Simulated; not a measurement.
Values are calculated unless marked as measured or tabulated.
Q: The table gives one normalised radial function P(r) = r R(r) of Db4+ in [Rn] 5f14 6d0.5 7d0.5 (r in bohr). Level of theory: scalar-relativistic Kohn-Sham, LDA (Slater exchange, Perdew-Wang correlation), spin-polarised, spherical densities, finite nucleus; open shells are filled with parallel spins first (spin-orbit coupling, left out, can overturn this in heavy ions); Fermi nuclear charge, rms radius 5.96 fm (estimated from 0.836 A^(1/3) + 0.57 fm) (a radial shooting solver on a logarithmic mesh with Libxc functionals).

r         P
0.001265   0.0000
0.001743   0.0001
0.002419   0.0002
0.003332   0.0004
0.004625   0.0010
0.006369   0.0022
0.008841   0.0050
0.01218    0.0109
0.0169     0.0231
0.02328    0.0458
0.03231    0.0848
0.04485    0.1382
0.06177    0.1842
0.08575    0.1742
0.1181     0.0543
0.1639    -0.1540
0.2258    -0.2597
0.3134    -0.0698
0.4316     0.2820
0.5991     0.3635
0.825     -0.0218
1.145     -0.5627
1.577     -0.8261
2.189     -0.6958
3.039     -0.3554
4.186     -0.1056
5.811     -0.0140
8.002     -0.0007
11.11     0.0000

Which n and l does it have? It may be an empty orbital.

A: n = 6, l = 2: the number of nodes gives n - l - 1 = 3, the rise at small r (about r^(l+1), flatter next to the nucleus through relativity) gives l, and the extent must fit the shell. The curve is that of 6d down; the table hardly tells the two spins apart. 6d down (empty): eigenvalue -40.533 eV, 3 radial nodes at r = 0.129, 0.334, 0.814 bohr, <r> = 1.91 bohr, 90 % of the charge inside 2.80 bohr.

Timing: the calculation behind this took 0.38 s of wall time on one thread (processor not recorded).
